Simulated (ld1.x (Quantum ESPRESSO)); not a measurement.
**PBE PAW dataset for Bi (Z = 83), scalar-relativistic all-electron reference.**

Bi (Z = 83), PAW, made with ld1.x (Quantum ESPRESSO) 7.5 (PBE, scalar-relativistic). Core [Xe] 4f14, reference 5d10 6s2 6p0 (charge +3). Waves: 6s (bound): rcut 1.55, rcutus 2.10 bohr; 6s channel at -0.55 Ry: rcut 1.55, rcutus 2.10 bohr; 6p (bound, empty): rcut 1.95, rcutus 2.10 bohr; 6p channel at 1 Ry: rcut 1.95, rcutus 2.10 bohr; 5d (bound): rcut 1.25, rcutus 1.60 bohr; 5d channel at -1.25 Ry: rcut 1.25, rcutus 1.60 bohr. Local part: all-electron potential smoothed inside 1.70 bohr (lloc = -1). Core correction: Bessel-smoothed model core inside 0.85 bohr. Augmentation charge: PSQ, radius 1.00 bohr.

All-electron outer shells of the reference configuration (PBE, scalar-relativistic, ld1.x):

```
shell  level (eV)  outermost node (bohr)  outermost maximum (bohr)
   5p     -123.83                   0.48                      0.86
   5d      -54.81                   0.51                      1.03
   6s      -40.00                   0.98                      1.81
   6p      -27.61                   1.13                      2.21
```

(1) Does this generation succeed?

Results:

(1) No. ld1.x (Quantum ESPRESSO) 7.5 stopped with "new_paw_hamiltonian: negative rho": the spherical valence density built from the smooth waves and the augmentation charge turned negative at some radius.

Timing: the calculation behind this lasted 0.67 s of wall time on one thread (processor not recorded).
